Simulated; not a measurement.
Species: Pb IV. Configuration: [Xe] 4f14 5d8 6s1 6p2 (not the ground configuration). All-electron calculation, scalar-relativistic Kohn-Sham, PBE, spin-polarised, spherical densities, point nucleus; open shells are filled with parallel spins first (spin-orbit coupling, left out, can overturn this in heavy ions). Program: a radial shooting solver on a logarithmic mesh with Libxc functionals.

Normalised radial functions P(r) = r R(r), r in bohr:

```
   r/bohr * 5p down, o 6s down (the largest magnitude, 1.19, reaches the edge; | marks zero, & curves that meet)
 0.000715                             *o
 0.001119                             *o
 0.001752                             *o
 0.002742                             * o
 0.004291                             |*o
 0.006716                             |*o
   0.0106                             | o*
  0.01659                             |o   *
  0.02596                           o |      *
  0.04063                          o  |      *
   0.0636                           o | *
  0.09954                     *       |  o
   0.1558                     *       |   o
   0.2458                        o    |        *
   0.3847                         o   |           *
   0.6022              *              |        o
   0.9425  *                          |  o
    1.475             o   *           |
    2.309             o             * |
    3.614                        o    *
    5.702                             &
```

5p down: eigenvalue -124.87 eV, 3 radial nodes at r = 0.0693, 0.200, 0.485 bohr, <r> = 0.963 bohr, 90 % of the charge inside 1.38 bohr. 6s down (empty): eigenvalue -40.709 eV, 5 radial nodes at r = 0.0187, 0.0753, 0.194, 0.435, 0.997 bohr, <r> = 1.99 bohr, 90 % of the charge inside 2.84 bohr.

The run behind this took 0.52 s (wall time) on one thread (processor not recorded).
